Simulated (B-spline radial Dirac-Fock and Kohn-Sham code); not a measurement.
Magnetic form factor of the 5f shell of Es³⁺

System: einsteinium as Es³⁺, configuration [Rn] 5f10, inside a Watson sphere of charge -3 and radius 3 Å (a model of the Madelung potential; inside it an electron's potential energy is raised by 14.4 eV).

Input file task.json (cfg lists n, l and occupation; rrms is the nuclear radius in fm):

```json
{"items": [{
  "Z": 99,
  "q": 3,
  "cfg": [[1, 0, 2], [2, 0, 2], [2, 1, 6], [3, 0, 2], [3, 1, 6], [3, 2, 10], [4, 0, 2], [4, 1, 6], [4, 2, 10], [4, 3, 14], [5, 0, 2], [5, 1, 6], [5, 2, 10], [5, 3, 10], [6, 0, 2], [6, 1, 6]],
  "A": 252,
  "rrms": 5.8505,
  "watson": [-3, 3.0],
  "do": ["scatter"],
  "s": [0.0, 0.1, 0.12, 0.15, 0.18, 0.22, 0.27, 0.34, 0.41, 0.5, 0.62, 0.76, 0.93, 1.13, 1.39, 1.7, 2.09, 2.56, 3.13, 3.84, 4.7, 5.76, 7.05],
  "pz": [0, 0.1, 0.2, 0.3, 0.4, 0.5, 0.6, 0.8, 1.0, 1.2, 1.4, 1.6, 1.8, 2.0, 2.5, 3.0, 4.0, 5.0, 7.0, 10.0, 15.0, 20.0, 30.0, 40.0, 60.0, 100.0],
  "hv_scatter": [2000, 8047.8, 10000, 20000, 100000, 200000, 500000, 1000000]
}]}
```

Command: `python xray_run.py task.json out`

The computed values come from an atomic code on a B-spline grid: relativistic Hartree-Fock (Dirac-Fock) wave functions, averaged over the configuration. ⟨j_K⟩ is the integral of the 5f radial density with the spherical Bessel function j_K(4πsr), s = sin θ/λ.

Hund's rules give S = 2, L = 6, J = 8 for 5f10, so g = 1.250, and the dipole approximation is F = ⟨j0⟩ + C₂⟨j2⟩ with C₂ = (2 − g)/g = 0.600.

```tsv
s (Å⁻¹)	⟨j0⟩	⟨j2⟩	⟨j4⟩	⟨j6⟩	F (dipole)
0	1.0000	0.0000	0.0000	0.0000	1.0000
0.1	0.9027	0.0379	0.0007	0.0000	0.9254
0.12	0.8633	0.0527	0.0014	0.0000	0.8949
0.15	0.7960	0.0770	0.0033	0.0001	0.8422
0.18	0.7216	0.1025	0.0062	0.0003	0.7831
0.22	0.6172	0.1355	0.0120	0.0008	0.6985
0.27	0.4875	0.1710	0.0222	0.0022	0.5901
0.34	0.3240	0.2040	0.0407	0.0060	0.4464
0.41	0.1936	0.2157	0.0609	0.0121	0.3230
0.5	0.0781	0.2047	0.0842	0.0227	0.2009
0.62	-0.0001	0.1628	0.1040	0.0388	0.0976
0.76	-0.0229	0.1036	0.1082	0.0551	0.0393
0.93	-0.0091	0.0453	0.0930	0.0662	0.0181
1.13	0.0143	0.0076	0.0633	0.0659	0.0189
1.39	0.0269	-0.0045	0.0282	0.0517	0.0242
```

Radial moments of the shell: ⟨r²⟩ = 1.402, ⟨r⁴⟩ = 3.876, ⟨r⁶⟩ = 19.70 in powers of bohr.
